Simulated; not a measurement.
The numbers below are computed, except where a source is named.
Correlation energies from several functionals, in hartree. Species: Br2+ [Ar] 3d10 4s2 4p3; Mn2+ [Ar] 3d5; N [He] 2s2 2p3. Level of theory: non-relativistic Kohn-Sham, exchange-only PBE, spin-polarised, spherical densities, point nucleus (a radial shooting solver on a logarithmic mesh with Libxc functionals). Every spin shell is full or empty, so the densities are truly spherical. Functionals are evaluated on that one density, not self-consistently.

\begin{tabular}{lrrr}
functional & Br2+ & Mn2+ & N \\ \hline
PW92 & -3.0362 & -1.9745 & -0.42535 \\
PZ & -3.0303 & -1.9632 & -0.41980 \\
Wigner & -1.6897 & -1.1251 & -0.26684 \\
PBE & -1.6075 & -1.0035 & -0.17732 \\
PBEsol & -1.8411 & -1.1555 & -0.21347 \\
LYP & -1.6033 & -1.0325 & -0.19201 \\
PW91 & -1.7493 & -1.0965 & -0.19564 \\
AM05 & -2.8067 & -1.8118 & -0.37898 \\
OP (B88) & -1.5423 & -0.99629 & -0.19251 \\
TPSS & -1.6107 & -1.0068 & -0.18231 \\
SCAN & -1.6138 & -1.0008 & -0.17997 \\
r2SCAN & -1.6267 & -1.0077 & -0.18102 \\
B95 & -1.9419 & -1.1899 & -0.18971 \\
Tao-Mo & -1.5361 & -0.94600 & -0.15112 \\
\end{tabular}

Time and hardware: 3 timed runs behind this took 0.08 to 0.16 s of wall time each, on one thread (processor not recorded).
